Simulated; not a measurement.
## Nudged elastic band run: BrClH4Sn

Input:

```yaml
crystal:
  periodic: [false, false, false]
  atoms:
    - { symbol: Sn, position_ang: [0.279091, 0.0, -0.136604] }
    - { symbol: Cl, position_ang: [0.177591, 0.0, 2.245393] }
    - { symbol: H, position_ang: [1.950388, 0.0, -0.481015] }
    - { symbol: H, position_ang: [-0.50493, 1.430228, -0.62715] }
    - { symbol: H, position_ang: [-0.50493, -1.430228, -0.62715] }
    - { symbol: Br, position_ang: [-3.504589, 0.0, 1.641964] }
    - { symbol: H, position_ang: [-2.17322, 0.0, 2.182463] }
basis:
  gaussian: { orbitals: def2-SVP }
hamiltonian:
  xc: pbe0
neb:
  order_check: false
  images: 5
  f_tol: 0.05
  max_iterations: 60
  final_atoms:
    - { symbol: Sn, position_ang: [-0.44452622, 7.0e-08, -0.5936751] }
    - { symbol: Cl, position_ang: [0.00752556, -2.22e-06, 3.61916408] }
    - { symbol: H, position_ang: [0.84572838, 1.95e-06, 0.51758896] }
    - { symbol: H, position_ang: [-0.54400466, 1.42215314, -1.53063255] }
    - { symbol: H, position_ang: [-0.54400492, -1.42215386, -1.53062974] }
    - { symbol: Br, position_ang: [-2.5335866, 1.06e-06, 0.82139088] }
    - { symbol: H, position_ang: [-1.06773054, -1.3e-07, 2.89469447] }
  initial_path:
    images:
      - { positions_ang: [[0.279091, 0.0, -0.136604], [0.177591, 0.0, 2.245393], [1.950388, 0.0, -0.481015], [-0.50493, 1.430228, -0.62715], [-0.50493, -1.430228, -0.62715], [-3.504589, 0.0, 1.641964], [-2.17322, 0.0, 2.182463]] }
      - { positions_ang: [[0.1902889, 0.0, -0.08666456], [0.10294832, 0.0, 2.42112306], [1.85542526, 0.0, -0.49766506], [-0.60136587, 1.426752, -0.61262598], [-0.60136587, -1.426752, -0.61262598], [-3.25265133, 0.0, 1.38319476], [-1.97387841, 0.0, 2.20316475]] }
      - { positions_ang: [[0.1014868, 0.0, -0.03672512], [0.02830563, 0.0, 2.59685312], [1.76046252, 0.0, -0.51431511], [-0.69780174, 1.423276, -0.59810196], [-0.69780174, -1.423276, -0.59810196], [-3.00071366, 0.0, 1.12442551], [-1.77453682, 0.0, 2.22386651]] }
      - { positions_ang: [[0.0126847, 0.0, 0.01321433], [-0.04633705, 0.0, 2.77258317], [1.66549978, 0.0, -0.53096517], [-0.7942376, 1.4198, -0.58357793], [-0.7942376, -1.4198, -0.58357793], [-2.74877599, 0.0, 0.86565627], [-1.57519523, 0.0, 2.24456826]] }
      - { positions_ang: [[-0.13971894, 2.0e-08, -0.18908215], [-0.02838285, -7.4e-07, 3.05477681], [1.39224265, 6.5e-07, -0.18144713], [-0.71082662, 1.42058438, -0.89926281], [-0.71082671, -1.42058462, -0.89926187], [-2.6770462, 3.5e-07, 0.85090114], [-1.40604033, -4.0e-08, 2.461277]] }
      - { positions_ang: [[-0.29212258, 5.0e-08, -0.39137862], [-0.01042864, -1.48e-06, 3.33697045], [1.11898551, 1.3e-06, 0.16807091], [-0.62741564, 1.42136876, -1.21494768], [-0.62741581, -1.42136924, -1.21494581], [-2.6053164, 7.1e-07, 0.83614601], [-1.23688544, -9.0e-08, 2.67798573]] }
      - { positions_ang: [[-0.44452622, 7.0e-08, -0.5936751], [0.00752556, -2.22e-06, 3.61916408], [0.84572838, 1.95e-06, 0.51758896], [-0.54400466, 1.42215314, -1.53063255], [-0.54400492, -1.42215386, -1.53062974], [-2.5335866, 1.06e-06, 0.82139088], [-1.06773054, -1.3e-07, 2.89469447]] }
```

Launched with:

```bash
$ dft run input.yaml --threads 2 --pin off --max-ram 3072MiB --backend cpu --events-out ev --progress --plain --runs-dir out
```

Output, in part (warnings, iteration lines, the closing report on the highest movable image, with atoms numbered from 0):

```
NEB end point (image 0): max|allowed force component| = 2.535e-3 eV/Å (the criterion of neb.relax_end_points is 1.000e-2)
NEB end point (image 6): max|allowed force component| = 1.727e-2 eV/Å (the criterion of neb.relax_end_points is 1.000e-2)
NEB iter   1: max|band force component| = 4.230e0 eV/Å  barrier→ = 1.5207 eV  barrier← = 1.5951 eV  Δτ_max = 0.2000 Å  (182 SCF iters)
NEB iter   2: max|band force component| = 1.314e0 eV/Å  barrier→ = 1.1204 eV  barrier← = 1.1949 eV  Δτ_max = 0.2000 Å  (142 SCF iters)
NEB iter   3: max|band force component| = 8.855e-1 eV/Å  barrier→ = 0.9802 eV  barrier← = 1.0547 eV  Δτ_max = 0.1948 Å  (140 SCF iters)
NEB iter   4: max|band force component| = 5.430e-1 eV/Å  barrier→ = 0.8627 eV  barrier← = 0.9371 eV  Δτ_max = 0.0886 Å  (142 SCF iters)
NEB iter   5: max|band force component| = 4.296e-1 eV/Å  barrier→ = 0.8195 eV  barrier← = 0.8939 eV  CI = image 3  Δτ_max = 0.1229 Å  (140 SCF iters)
NEB iter   6: max|band force component| = 1.923e-1 eV/Å  barrier→ = 0.8247 eV  barrier← = 0.8991 eV  CI = image 3  Δτ_max = 0.0468 Å  (143 SCF iters)
NEB iter   7: max|band force component| = 9.741e-2 eV/Å  barrier→ = 0.8262 eV  barrier← = 0.9006 eV  CI = image 3  Δτ_max = 0.0190 Å  (138 SCF iters)
NEB iter   8: max|band force component| = 4.597e-2 eV/Å  barrier→ = 0.8246 eV  barrier← = 0.8990 eV  CI = image 3  Δτ_max = 0.0000 Å  (261 SCF iters)
Total energy: -88440.73982218 eV, -3250.1372411787 hartree
Atom 0 at    -0.218469    -0.000000    -0.139089 Å, force     0.036000     0.000000    -0.002295 eV/Å
Atom 1 at     0.030682    -0.000001     2.577137 Å, force    -0.029630    -0.000000    -0.023975 eV/Å
Atom 2 at     1.494903     0.000000     0.019116 Å, force    -0.016790    -0.000000    -0.013080 eV/Å
Atom 3 at    -0.697118     1.474519    -0.850554 Å, force     0.007319    -0.008252     0.006906 eV/Å
Atom 4 at    -0.697117    -1.474519    -0.850554 Å, force     0.007319     0.008252     0.006906 eV/Å
Atom 5 at    -2.774648    -0.000000     1.143630 Å, force    -0.021438     0.000000     0.009908 eV/Å
Atom 6 at    -1.418831     0.000001     2.298216 Å, force     0.017220     0.000000     0.015629 eV/Å
Dipole moment:     0.363929    -0.000000    -0.367168 e Å
```

It converged. A vibrational analysis at the climbing image gives one clearly imaginary mode, 299i cm⁻¹: a first-order saddle point. The orbitals stay closed-shell, which can raise the energy where a bond breaks towards radicals; this wasn't checked here.

Final band (atoms are numbered from 1 in the order of the input):

| image | path coordinate (Å) | energy (kJ/mol) | Sn1–Cl2 (Å) | Br6–H7 (Å) | Sn1–Br6 (Å) |
| --- | --- | --- | --- | --- | --- |
| 0 | 0.00 | 0.0 | 2.38 | 1.44 | 4.18 |
| 1 | 0.55 | 5.7 | 2.40 | 1.45 | 3.65 |
| 2 | 1.10 | 39.2 | 2.49 | 1.51 | 3.20 |
| 3 | 1.64 | 79.6 | 2.73 | 1.78 | 2.86 |
| 4 | 2.29 | 45.5 | 3.19 | 2.09 | 2.63 |
| 5 | 2.93 | 6.0 | 3.70 | 2.27 | 2.55 |
| 6 | 3.57 | -7.2 | 4.24 | 2.54 | 2.52 |

The run took 2.1 min on 2 threads of Arm Neoverse V1, on a shared host, peak memory 0.23 GiB.
